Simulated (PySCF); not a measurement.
# [Lu(CO3)]+ at several levels of theory

Computed with PySCF 2.14.0 (density fitting, no spin-orbit coupling) at the geometry relaxed with PBE0:

```xyz
5
[Lu(CO3)]+ (singlet in the valence; each metal's 4f electrons, 14 of them, lie in its core potential, out of spins and levels)
Lu    0.0000    0.0000   -0.3564
O     1.1026    0.0000    1.2635
O    -1.1026    0.0000    1.2635
C     0.0000    0.0000    2.0997
O     0.0000    0.0000    3.2721
```

```tsv
level	basis	state	HOMO (eV)	gap (eV)	charge on Lu1 (e)	population of f-type functions on Lu1 (polarisation alone where 4f lies in the core)	dipole about the centre of mass (D)	largest force component (eV/Å)
PBE0	Lu lcecp-1-SVP with ECP60, O def2-SVP, C def2-SVP	singlet	-12.68	3.96	1.42	0.07	10.18	0.01
BLYP	the same	singlet	-10.97	1.44	1.27	0.07	9.07	1.69
PBE0	Lu lcecp-1-TZVP with ECP60, O def2-TZVP, C def2-TZVP	singlet	-12.62	3.97	1.70	0.06	10.38	0.32
```

In the lcecp rows the 4f levels are missing from HOMO and gap, and the state counts the valence alone.

Charges are Mulliken's, which hang on the basis. The relaxation used the grid (50, 194), these runs (75, 302) or, all-electron (x2c bases, spin-free X2C Hamiltonian), (99, 590).

(1) What does BP86 with Lu lcecp-1-SVP with ECP60, O def2-SVP, C def2-SVP give here?

An lcecp potential fixes the number of 4f electrons, so in runs with it no electron can move into or out of that shell.

## Answers

(1) state singlet, HOMO (eV) -11.22, gap (eV) 1.92, charge on Lu1 (e) 1.30, population of f-type functions on Lu1 (polarisation alone where 4f lies in the core) 0.07, dipole about the centre of mass (D) 9.20, largest force component (eV/Å) 1.56. Time: 5.2 s on 2 threads of Intel(R) Xeon(R) Platinum 8488C (Sapphire Rapids), on a shared host, from an already converged density.
